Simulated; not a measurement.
Results of a calculation; reference values are marked as such.
Ionisation ladder of zinc, from Zn to Zn21+. Each ion is in the ground configuration listed by NIST, and IE = E(next ion) - E(this ion). Level of theory: non-relativistic Kohn-Sham, LDA (Slater exchange, Perdew-Wang correlation), spin-unpolarised, spherical densities, point nucleus (a radial shooting solver on a logarithmic mesh with Libxc functionals).

species,configuration,"IE, Delta-SCF (eV)",-e(HOMO) (eV),HOMO,<r> HOMO (bohr),"IE, NIST (eV)",kind,error (eV)
Zn,[Ar] 3d10 4s2,9.959,6.061,4s,2.68,9.394,exp.,+0.564
Zn+,[Ar] 3d10 4s1,18.392,14.045,4s,2.42,17.964,exp.,+0.427
Zn2+,[Ar] 3d10,41.182,31.449,3d,0.876,39.723,exp.,+1.459
Zn3+,[Ar] 3d9,62.556,51.412,3d,0.816,59.57,exp.,+2.983
Zn4+,[Ar] 3d8,86.497,74.126,3d,0.770,83,semi-emp.,+3.897
Zn5+,[Ar] 3d7,112.73,99.248,3d,0.732,108,semi-emp.,+4.7
Zn6+,[Ar] 3d6,141.05,126.55,3d,0.699,134,semi-emp.,+7.2
Zn7+,[Ar] 3d5,171.34,155.88,3d,0.671,174,semi-emp.,-2.6
Zn8+,[Ar] 3d4,203.50,187.12,3d,0.647,203,semi-emp.,+0.5
Zn9+,[Ar] 3d3,237.43,220.17,3d,0.624,238,theory,-0.6
Zn10+,[Ar] 3d2,273.09,254.98,3d,0.604,274.4,semi-emp.,-1.3
Zn11+,[Ar] 3d1,310.39,291.47,3d,0.586,311,semi-emp.,-0.4
Zn12+,[Ar],418.18,399.86,3p,0.608,418,semi-emp.,+0.6
Zn13+,[Ne] 3s2 3p5,455.38,436.64,3p,0.598,453.4,semi-emp.,+2.0
Zn14+,[Ne] 3s2 3p4,493.37,474.25,3p,0.589,491,semi-emp.,+2.8
Zn15+,[Ne] 3s2 3p3,532.10,512.62,3p,0.580,540,semi-emp.,-7.9
Zn16+,[Ne] 3s2 3p2,571.47,551.68,3p,0.571,578,semi-emp.,-6.3
Zn17+,[Ne] 3s2 3p1,611.36,591.34,3p,0.562,613,semi-emp.,-1.9
Zn18+,[Ne] 3s2,691.52,672.17,3s,0.569,698,semi-emp.,-6.0
Zn19+,[Ne] 3s1,728.96,710.73,3s,0.563,737.37,semi-emp.,-8.4
Zn20+,[Ne],1846.8,1788.8,2p,0.195,1847,semi-emp.,0.0
Zn21+,[He] 2s2 2p5,1964.4,1905.2,2p,0.192,1961,semi-emp.,+3.4

Reference values: NIST Atomic Spectra Database (exp. = measured, semi-emp. = semi-empirical, theory = theoretical value adopted there). Errors are taken from the NIST values before rounding. The ionisation energy per charge of the ion left behind rises most, in proportion, at Zn20+ ([Ne]), from 36.448 to 87.942 eV. Against the entries that are not theoretical the mean signed error is +1.2 % and the largest +6.0 %. Relativity is left out here; it binds the outer s electron of Zn19+ more strongly by about 4.8 eV or 0.66 % (one-electron estimate). Spin polarisation and multiplet splitting are left out, so open shells lie too high by an amount that depends on their filling.

Beside tabulated values, note that spin-unpolarised runs miss the spin-polarisation part of the exchange energy of open shells.

Time and hardware: 23 timed runs behind this took 0.03 to 0.08 s of wall time each (median 0.05 s), on one thread (processor not recorded).
